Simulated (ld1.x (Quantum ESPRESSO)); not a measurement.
**Fr (Z = 87): one change to a TM potential, before and after**

| Item | Value |
| --- | --- |
| Element | francium (Fr) |
| Generator | ld1.x (Quantum ESPRESSO) 7.5 |
| Type | norm-conserving Troullier–Martins (Kleinman–Bylander form) |
| Functional | PBE |
| Relativity | scalar-relativistic |
| Frozen core | [Rn] |
| Valence charge | 1 |
| Reference configuration | 7s1 7p0 |
| Partial waves | 7p (bound, empty): rc 4.20 bohr; 6d channel at 0.05 Ry: rc 4.25 bohr; 7s (bound): rc 3.70 bohr |
| Local potential | the s channel |
| Core correction | Bessel-smoothed model core inside 3.00 bohr |

All-electron outer shells of the reference configuration (PBE, scalar-relativistic, ld1.x):

```
shell  level (eV)  outermost node (bohr)  outermost maximum (bohr)
   6p      -12.21                   1.01                      1.93
   7s       -2.17                   2.12                      4.58
   7p       -0.61                   2.81                      7.00
```

Change: local potential the d channel.

Cutoffs: the cutoffs (Ry, on a coarse ladder) from which the occupation-weighted sum of valence levels, in a spherical-Bessel basis at the reference potential, stays within 10 and 1 mRy of its value at 400 Ry; they do not see the model core or the augmentation charge, which bear on the density cutoff. Errors are all-electron minus pseudo energies relative to the spin-unpolarised reference configuration.

How do hardness, ghosts and transferability respond?

Both files are so soft that the ladder of cutoffs tells neither apart; the bound ghosts move from p to s; the number of tests that count goes from 2 to 1. In the separable form a ghost depends on how the local part lies against the semilocal potential of the channel, so the choice of the local part can create or remove one.

| quantity | base | changed |
| --- | --- | --- |
| cutoff, loose | 6 Ry | 6 Ry |
| cutoff, tight | 6 Ry | 6 Ry |
| bound ghosts | p | s |
| tests counted (converged, no solver errors) | 2 of 2 | 1 of 2 |
| error for 7s0 7p1, meV [ΔE 1.61 eV] | -14 | -2.5 |
| s: phases at 4.61 bohr within 0.05 rad from the reference energy up to (Ry; the scan ends near 5) | 0.6 | 1.6 |
| p: phases at 4.61 bohr within 0.05 rad from the reference energy up to (Ry; the scan ends near 5) | 0.1 | 0.0 |
| d: phases at 4.61 bohr within 0.05 rad from the reference energy up to (Ry; the scan ends near 5) | 0.9 | 1.1 |

Changed file: Tests not counted: 7s0.5 7p0 (solver errors, printed error -284 meV). A true bound ghost makes a file unfit for plane-wave use even where its test errors are small: the radial tests pick states by their node count and pass the ghost by.

Timing: of two timed runs behind this, the shorter took 0.98 s of wall time and the longer 1 s, on one thread (processor not recorded).
